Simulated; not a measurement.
Results of a calculation; reference values are marked as such.
All-electron atom: neutral neptunium in [Rn] 5f4.5 6d1 7s1.5 (fractional occupations, a model configuration).

Code: a radial shooting solver on a logarithmic mesh with Libxc functionals. Model: Dirac Kohn-Sham, PBE, spin-unpolarised, spherical densities, point nucleus; open shells fill j = l - 1/2 first.

Energy parts (hartree):
| part | energy |
|---|---|
| total | -28879.4940 |
| kinetic | 35663.9859 |
| electron-nucleus | -74813.4525 |
| Hartree | 10758.5219 |
| exchange-correlation | -488.5493 |

Orbitals (lengths in bohr, moments of r in powers of bohr; r(max) is where P^2 peaks):
orbital  occ.  eigenvalue (hartree)      <r>      <r^2>       <r^4>    r(max)
1s1/2       2             -4370.816  0.01342  0.0002534   1.843e-07  0.007950
2s1/2       2             -819.5325  0.05554   0.003728  0.00002489   0.04771
2p1/2       2             -790.2629  0.04493   0.002565  0.00001421   0.03396
2p3/2       4             -641.7152  0.05531   0.003729  0.00002735   0.04303
3s1/2       2             -207.5319   0.1447    0.02413   0.0008853    0.1348
3p1/2       2             -194.2808   0.1359    0.02167   0.0007504    0.1247
3p3/2       4             -159.9530   0.1546    0.02778    0.001208    0.1427
3d3/2       4             -139.1638   0.1332    0.02082   0.0007628    0.1097
3d5/2       6             -132.2461   0.1387    0.02244   0.0008737    0.1144
4s1/2       2             -53.16372   0.3143     0.1117     0.01788    0.2998
4p1/2       2             -47.18391   0.3126     0.1113     0.01818    0.2958
4p3/2       4             -38.18561   0.3493     0.1386     0.02800    0.3305
4d3/2       4             -28.72140   0.3456     0.1377     0.02922    0.3181
4d5/2       6             -27.07327   0.3566     0.1463     0.03291    0.3281
4f5/2       6             -14.63022   0.3449     0.1392     0.03450    0.2784
4f7/2       8             -14.19674   0.3502     0.1434     0.03655    0.2828
5s1/2       2             -11.80260   0.6535     0.4776      0.3197    0.6216
5p1/2       2              -9.46689   0.6793     0.5183      0.3833    0.6391
5p3/2       4              -7.31223   0.7586     0.6460      0.5966    0.7112
5d3/2       4              -3.90638   0.8480     0.8169       1.010    0.7669
5d5/2       6              -3.58676   0.8761     0.8722       1.154    0.7904
5f5/2     4.5              -0.08811    1.466      2.789       23.03     1.019
5f7/2       0              -0.05506    1.541      3.158       33.73     1.040
6s1/2       2              -1.74554    1.449      2.346       7.942     1.324
6p1/2       2              -1.07590    1.627      2.980       13.33     1.447
6p3/2       4              -0.73493    1.881      3.999       24.50     1.648
6d3/2       1              -0.06652    3.411      14.30       443.7     2.386
6d5/2       0              -0.05111    3.728      17.22       659.2     2.549
7s1/2     1.5              -0.14190    4.157      19.62       609.7     3.520

The highest occupied level is 6d3/2 at -1.810 eV. The density falls to 0.001 e/bohr^3 at r = 5.25 bohr.

Cost: the run behind this needed 0.21 s of wall time on one thread (processor not recorded).
